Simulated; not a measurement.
All-electron atom: Ni2+ in [Ne] 3s2 3p5 3d8 4p1 (not the ground configuration).

Calculated with a radial shooting solver on a logarithmic mesh with Libxc functionals: non-relativistic Kohn-Sham, TASK exchange with Perdew-Wang LDA correlation, spin-polarised, spherical densities, point nucleus; open shells are filled with parallel spins first; meta-GGA in the generalised Kohn-Sham scheme.

Energy parts (eV):
| part | energy |
|---|---|
| total | -40918.412 |
| kinetic | 40874.237 |
| electron-nucleus | -96950.830 |
| Hartree | 16826.809 |
| exchange-correlation | -1668.628 |

Orbitals (lengths in bohr, moments of r in powers of bohr):
orbital  occ.  eigenvalue (eV)       <r^4>
1s up       1        -8184.072  0.00004178
1s down     1        -8183.223  0.00004176
2s up       1        -1007.006    0.009271
2s down     1        -1004.353    0.009200
2p up       3        -882.7931    0.006753
2p down     3        -880.3228    0.006694
3s up       1        -144.7977      0.6613
3s down     1        -139.9033      0.6811
3p up       3        -105.8935      0.8450
3p down     2        -100.7758      0.8769
3d up       5         -40.1320       2.277
3d down     3         -34.7835       2.496
4p up       1         -17.6564       103.3

The highest occupied level is 4p up at -17.656 eV. Virial ratio -V/T = 2.00108. The spin density at the nucleus is -0.439 e/bohr^3 (1s -1.092, 2s -1.599, 3s 2.252), a Fermi contact field of -23 T. The density falls to 0.001 e/bohr^3 at r = 3.78 bohr. Summed over all electrons, <r^2> = 21.47 bohr^2, which gives a Langevin (diamagnetic) susceptibility term of -17 x 10^-6 cm^3/mol. Spin moment in Bohr magnetons: 4.

Empty levels of this run are not shown, since the potential may be unsettled where no density lies.

The calculation behind this took 0.14 s (wall time) on one thread (processor not recorded).
